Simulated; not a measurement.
Task: Neutral roentgenium is in [Rn] 5f14 6d9 7s2. Method: scalar-relativistic Kohn-Sham, r2SCAN, spin-polarised, spherical densities, finite nucleus; meta-GGA in the generalised Kohn-Sham scheme; Fermi nuclear charge, rms radius of each element as measured or else 0.836 A^(1/3) + 0.57 fm; computed with a radial shooting solver on a logarithmic mesh with Libxc functionals. Open shells are filled with parallel spins first. One electron is removed from 6d, 7s, 5f, 6p in turn, with full relaxation. Which removal costs least, and what does each cost?

Result: 6d 12.011 eV; 7s 12.468 eV; 6p 64.356 eV; 5f 74.168 eV. The 6d electron leaves first.

Cost: 5 timed runs behind this took 0.42 to 0.44 s of wall time each (median 0.42 s), on one thread (processor not recorded).
